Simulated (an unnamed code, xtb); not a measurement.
Redistribution: C2HBrF2 + CH2ClF → C2HF3 + CH2BrCl

Species: C2HBrF2 `F/C=C(\F)Br`, singlet; CH2ClF (chlorofluoromethane) `FCCl`, singlet; C2HF3 (trifluoroethylene) `FC=C(F)F`, singlet; CH2BrCl (bromochloromethane) `ClCBr`, singlet. The partners trade Br for F; both sit on C, so the bond types are kept.

Shapes, held fixed at every level: PBE0-D4/def2-TZVP. Programs: unnamed code, xtb 6.7.1. Electronic energies: no zero-point or thermal term.

```tsv
level	kind	ΔE (kJ/mol)	less CCSD(T)/def2-TZVPP
GFN1-xTB	semi-empirical	+19.4	+25.0
r2SCAN-D4/def2-TZVPP	meta-GGA	-5.0	+0.6
B3LYP-D4/def2-TZVPP	global hybrid	-5.1	+0.5
wB97M-V/def2-TZVPP	range-separated hybrid	-7.2	-1.6
B2PLYP/def2-TZVPP	double hybrid	-5.1	+0.5
MP2/def2-TZVPP	perturbation theory	-5.0	+0.6
CCSD/def2-TZVPP	coupled cluster or CI	-7.0	-1.4
CCSD(T)/def2-TZVPP	coupled cluster or CI	-5.6	0.0
```

The highest level, CCSD(T)/def2-TZVPP, gives ΔE = -5.6 kJ/mol; the levels span -7.2 to +19.4. They disagree on the sign: 1 of 8 are positive. The column of differences is taken from that level and isn't an error. No measured value is set beside it here. Relativity is left out for Br. Outer-core shells of Br are correlated in most correlated rows, in sets that cover them unevenly.

Hardware: 44 runs behind this, on 1 to 4 threads of various AMD EPYC, Arm Neoverse and Intel Xeon processors (where recorded). The unnamed code was a development build.
